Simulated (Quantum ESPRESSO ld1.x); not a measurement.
Values are calculated unless marked as measured or tabulated.
U29+, 63 electrons, occupied as [Kr] 4d10 4f14 5s2 5p1. Code: ld1.x of Quantum ESPRESSO 7.5. Model: scalar-relativistic Kohn-Sham, LDA (Slater exchange, Perdew-Zunger correlation), spin-polarised, spherical densities, point nucleus; open shells are filled with parallel spins first.

Radial electron density D(r) = 4 pi r^2 rho(r):

```
   r/bohr * D(r) (the largest magnitude, 180, reaches the edge; | marks zero)
  0.00216 |                *
 0.002835 |                      *
 0.003721 |                            *
 0.004923 |                                  *
 0.006462 |                                      *
 0.008482 |                                        *
  0.01113 |                                      *
  0.01473 |                                   *
  0.01934 |                                   *
  0.02538 |                                         *
  0.03358 |                                                  *
  0.04408 |                                                      *
  0.05786 |                                                *
  0.07655 |                                          *
   0.1005 |                                                 *
   0.1319 |                                                  *
   0.1745 |                                    *
   0.2291 |                                *
   0.3007 |                                    *
   0.3978 |                         *
   0.5222 |          *
   0.6854 |   *
   0.9068 |*
     1.19 *
    1.562 *
```

D(r) has 4 maxima, at r = 0.00855, 0.0423, 0.119, 0.294 bohr, and minima at 0.0173, 0.0753, 0.213 bohr, inside which lie 1.84, 10.87, 30.42 electrons.

Time and hardware: the calculation behind this needed 0.85 s of wall time on one thread (processor not recorded).
